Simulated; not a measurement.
Pulling on the Mg1–H2 bond in H2Mg (SMILES [MgH2]) (multiplicity 1 held, fragments rigid). Energies count from the point at 1.700 Å.
Geometry at that point (charge 0, multiplicity 1):
| atom | x (Å) | y (Å) | z (Å) |
|---|---|---|---|
| Mg | 0.0000 | 0.0000 | 0.0000 |
| H | 0.0000 | 0.0000 | -1.6998 |
| H | 0.0000 | 0.0000 | 1.6998 |

R- and RO- levels are restricted; in cc, def2 and unpolarised 6-31G sets they are followed outwards from rest. U- levels take the lowest unrestricted solution at each point, which mixes spins at long bonds. Full CI gives the lowest state of the spin. Levels need not reach the same state.

Cores are frozen in the correlated methods.

Programs: an electronic-structure code with Gaussian orbitals. Values without a source in brackets are computed.

The comparison value is 68.74 kcal/mol (FCI/def2-SVP). Full CI is exact for the correlated electrons in its own basis alone.

Question: Order these levels by the size of their error in the energy at R = 5.439 Å, against full CI in the same basis, smallest first: R-SCS-MP2/def2-SVP, U-SCS-MP2/def2-SVP, R-HF/def2-SVP, R-CCSDT/def2-SVP, R-CCSD(T)/def2-SVP. Give each level's value less the comparison value.

Answer: R-CCSDT/def2-SVP (0.02 kcal/mol), U-SCS-MP2/def2-SVP (-0.99 kcal/mol), R-CCSD(T)/def2-SVP (-3.03 kcal/mol), R-SCS-MP2/def2-SVP (24.06 kcal/mol), R-HF/def2-SVP (64.42 kcal/mol)

At this length the bond is all but broken and one closed-shell determinant is a poor reference, so the drop of R-CCSD(T) below full CI is a failure of the method, not the bond's true energy.

Doubts at one or more of the structures used: a restricted determinant that unrestricted orbitals would lower (R-SCS-MP2/def2-SVP, R-HF/def2-SVP, R-CCSDT/def2-SVP, R-CCSD(T)/def2-SVP); a spin-contaminated determinant (U-SCS-MP2/def2-SVP); other coupled-cluster roots lie near (R-CCSDT/def2-SVP, R-CCSD(T)/def2-SVP); T1 above 0.05 (R-CCSDT/def2-SVP, R-CCSD(T)/def2-SVP).
